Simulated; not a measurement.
trans-NiBr2(en)2 (C4H16Br2N4Ni). The state is a triplet with charge 0. Geometry r2SCAN-D4/def2-SVP; atoms count from 1.

```
atom   x (Å)   y (Å)   z (Å)
 Br1  -1.984   1.579  -0.385
 Br2   1.984  -1.579   0.385
  C3   1.977   2.048   0.542
  C4   1.540   2.285  -0.896
  C5  -1.435  -2.479  -0.437
  C6  -2.081  -1.855   0.791
  N7   0.867   1.432   1.280
  N8   1.111   1.008  -1.479
  N9  -0.894  -1.410  -1.285
 N10  -1.084  -1.030   1.484
Ni11   0.000   0.000   0.000
 H12   0.126   2.112   1.474
 H13   1.198   1.035   2.160
 H14   2.324   2.997   0.993
 H15   2.814   1.330   0.562
 H16   0.665   2.956  -0.912
 H17   2.357   2.769  -1.464
 H18   1.913   0.403  -1.682
 H19   0.583   1.165  -2.338
 H20  -1.642  -0.905  -1.770
 H21  -0.246  -1.791  -1.974
 H22  -2.165  -3.122  -0.962
 H23  -0.582  -3.106  -0.128
 H24  -2.895  -1.180   0.478
 H25  -2.513  -2.645   1.433
 H26  -0.397  -1.610   1.975
 H27  -1.538  -0.407   2.154
```

Single mean-field runs in def2-TZVP are fitted with def2-universal-jkfit.

(1) Estimate the Mulliken populations from the PBE0/def2-TZVP orbitals of the program.

(2) Where does the spin sit?

(3) And the Mayer bond orders between heavy atoms (over 0.3)?

## Answers

(1) 
```
atom  charge (e)  spin (α − β)  d electrons
 Br1       -0.62          0.09            –
 Br2       -0.62          0.09            –
  C3       -0.17          0.00            –
  C4       -0.17          0.00            –
  C5       -0.17          0.00            –
  C6       -0.17          0.00            –
  N7       -0.38          0.06            –
  N8       -0.38          0.06            –
  N9       -0.38          0.06            –
 N10       -0.38          0.06            –
Ni11        0.33          1.59         8.57
 H12        0.26          0.00            –
 H13        0.25          0.00            –
 H14        0.12          0.00            –
 H15        0.15          0.00            –
 H16        0.15          0.00            –
 H17        0.12          0.00            –
 H18        0.26          0.00            –
 H19        0.25          0.00            –
 H20        0.26          0.00            –
 H21        0.25          0.00            –
 H22        0.12          0.00            –
 H23        0.15          0.00            –
 H24        0.15          0.00            –
 H25        0.12          0.00            –
 H26        0.26          0.00            –
 H27        0.25          0.00            –
```
Mulliken values depend strongly on the basis.

(2) Summed by element: Br 0.17, C 0.00, N 0.25, Ni 1.59, H 0.00, of 2 unpaired in all. Largest on single atoms: Ni11 1.59, Br1 0.09, Br2 0.09.

(3) Br1–Ni11 0.54 (2.56 Å); Br2–Ni11 0.54 (2.56 Å); N7–Ni11 0.41 (2.11 Å); N8–Ni11 0.41 (2.11 Å); N9–Ni11 0.41 (2.11 Å); N10–Ni11 0.41 (2.11 Å); C3–C4 1.02 (1.52 Å); C3–N7 0.98 (1.47 Å); C4–N8 0.98 (1.47 Å); C5–C6 1.02 (1.52 Å); C5–N9 0.98 (1.47 Å); C6–N10 0.98 (1.47 Å).
